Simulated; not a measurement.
The americium ion Am87+, configuration [He] 2s2 2p4. Calculated with a radial shooting solver on a logarithmic mesh with Libxc functionals: scalar-relativistic Kohn-Sham, SCAN, spin-polarised, spherical densities, finite nucleus; open shells are filled with parallel spins first (spin-orbit coupling, left out, can overturn this in heavy ions); meta-GGA in the generalised Kohn-Sham scheme; Fermi nuclear charge, rms radius 5.9048 fm.

Normalised radial functions P(r) = r R(r), r in bohr:

r          1s down  2s down
0.0005297   2.1714   0.8704
0.0006368   2.4599   0.9838
0.0007654   2.7799   1.1085
0.0009274   3.1487   1.2509
0.001115    3.5363   1.3986
0.00134     3.9565   1.5560
0.001611    4.4070   1.7208
0.001952    4.9039   1.8966
0.002346    5.3975   2.0631
0.00282     5.8959   2.2192
0.003389    6.3819   2.3540
0.004107    6.8514   2.4561
0.004936    7.2358   2.4977
0.005934    7.5218   2.4616
0.007132    7.6719   2.3222
0.008642    7.6430   2.0378
0.01039     7.4039   1.6067
0.01249     6.9380   1.0036
0.01501     6.2477   0.2280
0.01819     5.3217  -0.7407
0.02186     4.3020  -1.7619
0.02628     3.2441  -2.7782
0.03158     2.2511  -3.6608
0.03796     1.4128  -4.2691
0.046       0.7650  -4.4804
0.05529     0.3663  -4.2221
0.06646     0.1473  -3.5623
0.07989     0.0480  -2.6559
0.0968      0.0114  -1.6792
0.1164      0.0021  -0.9119
0.1399      0.0003  -0.4062
0.1681      0.0000  -0.1430

1s down: eigenvalue -135831 eV, 0 radial nodes, <r> = 0.0130 bohr, 90 % of the charge inside 0.0241 bohr. 2s down: eigenvalue -33180 eV, 1 radial node at r = 0.0157 bohr, <r> = 0.0535 bohr, 90 % of the charge inside 0.0835 bohr.

Timing: the run behind this needed 0.08 s (wall time) on one thread (processor not recorded).
